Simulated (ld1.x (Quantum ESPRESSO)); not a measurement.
## Scattering properties, PAW potential for thulium (Tm)

| Property | Result |
| --- | --- |
| Element | thulium |
| Generator | ld1.x (Quantum ESPRESSO) 7.5 |
| Type | PAW |
| Functional | LDA (PZ) |
| Relativity | scalar-relativistic |
| Frozen core | [Kr] 4d10 |
| Valence charge | 23 |
| Reference configuration | 4f13 5s2 5p6 5d0 6s2 6p0 |
| Partial waves | 5s (bound): rcut 1.60, rcutus 1.85 bohr; 6s (bound): rcut 1.60, rcutus 1.85 bohr; 5p (bound): rcut 2.05, rcutus 2.70 bohr; 6p (bound, empty): rcut 2.05, rcutus 2.70 bohr; 5d (bound, empty): rcut 3.25, rcutus 3.45 bohr; 5d channel at 2.1 Ry: rcut 3.25, rcutus 3.45 bohr; 4f (bound): rcut 1.25, rcutus 1.40 bohr; 4f channel at 1.35 Ry: rcut 1.25, rcutus 1.40 bohr |
| Local potential | all-electron potential smoothed inside 2.25 bohr (lloc = -1) |
| Core correction | Bessel-smoothed model core, default radius (core density twice the valence density) |
| Augmentation charge | BESSEL, radius 0.95 bohr |

The phase is arctan(r·u′/u) with u = r·R(r), unwrapped; energies in Ry, scanned from -6 to 5 Ry. A pole is an energy at which the radial function vanishes at the test radius. The pseudo phase is shifted by a multiple of π to meet the all-electron one at the reference energy, and phase errors are pseudo minus all-electron; the curves can meet again beyond the range given. Levels narrower than the energy grid can be missing from the lists of poles.

```json
{"channel": "p", "radius (bohr)": "3.75", "reference energy (Ry)": "-0.09", "poles, all-electron": "-1.97, 1.44", "poles, pseudo": "-1.97, -0.38, 0.43, 3.94", "unbroken range about the reference energy with phases within 0.05 rad": "-0.2 to 0.0", "phase error 1 Ry above the reference energy (rad)": "-0.847"}
{"channel": "d", "radius (bohr)": "3.75", "reference energy (Ry)": "-0.07", "poles, all-electron": "0.26, 3.09", "poles, pseudo": "0.25, 3.06", "unbroken range about the reference energy with phases within 0.05 rad": "below 4.3", "phase error 1 Ry above the reference energy (rad)": "-0.011"}
{"channel": "f", "radius (bohr)": "3.75", "reference energy (Ry)": "-0.24", "poles, all-electron": "-0.23, 2.19", "poles, pseudo": "-0.24, 2.19", "unbroken range about the reference energy with phases within 0.05 rad": "below 3.6", "phase error 1 Ry above the reference energy (rad)": "-0.000"}
```

The ghost test of this file was not conclusive. Its overlap operator is not positive definite in a basis up to 400 Ry (lowest eigenvalue s -0.25, p -26.65), so the file is unfit for use: the generalised eigenproblem breaks down once the basis is large enough, and its test numbers describe a broken file.

Phases in the f channel:

```csv
E (Ry),all-electron,pseudo
-6.00,1.466,1.466
-5.74,1.464,1.464
-5.48,1.461,1.461
-5.22,1.459,1.459
-4.96,1.456,1.456
-4.70,1.453,1.453
-4.44,1.450,1.450
-4.18,1.447,1.447
-3.92,1.443,1.443
-3.66,1.440,1.440
-3.40,1.435,1.435
-3.14,1.430,1.430
-2.88,1.425,1.425
-2.62,1.419,1.419
-2.36,1.412,1.412
-2.10,1.405,1.405
-1.84,1.396,1.396
-1.58,1.385,1.385
-1.32,1.373,1.373
-1.06,1.357,1.357
-0.80,1.337,1.337
-0.54,1.309,1.309
-0.28,1.205,1.204
-0.02,-1.891,-1.891
0.24,-1.973,-1.973
0.50,-2.115,-2.115
0.76,-2.454,-2.455
1.02,-3.373,-3.373
1.28,-4.181,-4.181
1.54,-4.470,-4.470
1.80,-4.602,-4.602
2.06,-4.682,-4.682
2.32,-4.742,-4.742
2.58,-4.797,-4.797
2.84,-4.861,-4.860
3.10,-4.953,-4.951
3.36,-5.141,-5.134
3.62,-5.787,-5.747
3.88,-7.119,-7.084
4.14,-7.526,-7.514
4.40,-7.664,-7.657
4.66,-7.734,-7.728
4.92,-7.778,-7.774
```

Time and hardware: the calculation behind this took 2.9 s of wall time on one thread (processor not recorded).
